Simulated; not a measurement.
Values are calculated unless marked as measured or tabulated.
Pa13+, configuration [Kr] 4d10 4f14 5s2 5p5 5d10 6s1 (not the ground configuration). Level of theory: scalar-relativistic Kohn-Sham, LDA (Slater exchange, Perdew-Wang correlation), spin-polarised, spherical densities, finite nucleus; open shells are filled with parallel spins first (spin-orbit coupling, left out, can overturn this in heavy ions); Fermi nuclear charge, rms radius 5.6995 fm (a radial shooting solver on a logarithmic mesh with Libxc functionals).

X-ray form factor f0, the Fourier transform of the density (f0(0) = 78):

| sin(theta)/lambda (1/angstrom) | f0 (electrons) |
|---|---|
| 0.05 | 77.641 |
| 0.1 | 76.586 |
| 0.15 | 74.903 |
| 0.2 | 72.692 |
| 0.25 | 70.075 |
| 0.3 | 67.182 |
| 0.4 | 61.054 |
| 0.5 | 55.092 |
| 0.6 | 49.737 |
| 0.8 | 41.198 |
| 1 | 34.886 |
| 1.25 | 28.733 |
| 1.5 | 23.810 |
| 2 | 17.301 |

The run behind this needed 0.37 s on one thread (processor not recorded).
